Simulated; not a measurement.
Results of a calculation; reference values are marked as such.
Species: the chlorine ion Cl2+. Configuration: [Ne] 3s2 3p(up 2, down 1) (spins set by hand, not the high-spin state). Level of theory: non-relativistic Kohn-Sham, r2SCAN, spin-polarised, spherical densities, point nucleus; meta-GGA in the generalised Kohn-Sham scheme (a radial shooting solver on a logarithmic mesh with Libxc functionals).

Normalised radial functions P(r) = r R(r), r in bohr:

| r | 2p down | 3s up |
|---|---|---|
| 0.00539 | 0.0043 | 0.0635 |
| 0.007665 | 0.0086 | 0.0867 |
| 0.01099 | 0.0171 | 0.1172 |
| 0.01575 | 0.0338 | 0.1543 |
| 0.02239 | 0.0647 | 0.1941 |
| 0.03209 | 0.1226 | 0.2308 |
| 0.046 | 0.2249 | 0.2480 |
| 0.06593 | 0.3936 | 0.2210 |
| 0.09375 | 0.6396 | 0.1245 |
| 0.1344 | 0.9657 | -0.0589 |
| 0.1926 | 1.3015 | -0.2905 |
| 0.2739 | 1.5041 | -0.4479 |
| 0.3925 | 1.4275 | -0.3725 |
| 0.5626 | 1.0381 | 0.0196 |
| 0.8064 | 0.5287 | 0.5699 |
| 1.147 | 0.1742 | 0.9090 |
| 1.644 | 0.0310 | 0.7943 |
| 2.356 | 0.0024 | 0.3979 |
| 3.35 | 0.0001 | 0.1062 |
| 4.801 | 0.0000 | 0.0113 |

2p down: eigenvalue -222.51 eV, 0 radial nodes, <r> = 0.406 bohr, 90 % of the charge inside 0.673 bohr. 3s up: eigenvalue -46.360 eV, 2 radial nodes at r = 0.122, 0.555 bohr, <r> = 1.45 bohr, 90 % of the charge inside 2.16 bohr.

Run time: the calculation behind this took 0.09 s of wall time on one thread (processor not recorded).
